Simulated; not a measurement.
Lr4+, 99 electrons, occupied as [Rn] 5f13. Method: non-relativistic Kohn-Sham, SOGGA, spin-polarised, spherical densities, point nucleus; open shells are filled with parallel spins first (spin-orbit coupling, left out, can overturn this in heavy ions); relativity is left out, which matters for an element this heavy; computed with a radial shooting solver on a logarithmic mesh with Libxc functionals.

X-ray form factor f0, the Fourier transform of the density (f0(0) = 99):

sin(theta)/lambda (1/angstrom)  f0 (electrons)
0.05                                    98.170
0.1                                     95.800
0.15                                    92.209
0.2                                     87.823
0.25                                    83.065
0.3                                     78.281
0.4                                     69.433
0.5                                     61.966
0.6                                     55.751
0.8                                     46.119
1                                       39.246
1.25                                    33.069
1.5                                     28.132
2                                       20.138

The run behind this took 0.34 s on one thread (processor not recorded).
